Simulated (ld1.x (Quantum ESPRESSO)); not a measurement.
Building the TM potential for Np (Z = 93) (PBE, fully relativistic).

ld1.x (Quantum ESPRESSO) 7.5 input, shortened:

```
&input
   title='Np', zed=93., rel=2, dft='PBE', iswitch=3,
   config='[Rn] 5f4 6d1 7s2 7p0', rel_dist='average'
 /
 &inputp
   pseudotype=2, tm=.true., lloc=2,
   nlcc=.true.
 /
4
7S  1  0   2.00   0.00  3.70  3.70  0.0
7P  2  1   0.00   0.00  4.10  4.10  0.0
5F  4  3   4.00   0.00  1.35  1.35  0.0
6D  3  2   1.00   0.00  2.50  2.50  0.0
 &test
   configts(1)='5f4 6d1 7s2 7p0'
 /
```

Open shells are filled in proportion to 2j + 1 (rel_dist='average').

* Cutoffs needed: 120 Ry and 140 Ry (the cutoffs (Ry, on a coarse ladder) from which the occupation-weighted sum of valence levels, in a spherical-Bessel basis at the reference potential, stays within 10 and 1 mRy of its value at 400 Ry)
* Ghost test: ghost state, extra bound levels that the all-electron valence spectrum of the same l lacks: s at -4.7 eV; a true bound ghost makes a file unfit for plane-wave use (spherical-Bessel basis up to 400 Ry, 20 bohr box)
* Configuration tests: 3 of 7 tests not solved or not reliable; not counted: 5f4 6d1 7s1 7p0 (solver errors, printed error -2.9 eV); 5f4 6d1 7s1 7p1 (solver errors, printed error -275 eV); 5f4 6d0 7s2 7p0 (solver errors, printed error -200 eV)

Time and hardware: the run behind this took 3.3 s of wall time on one thread (processor not recorded).
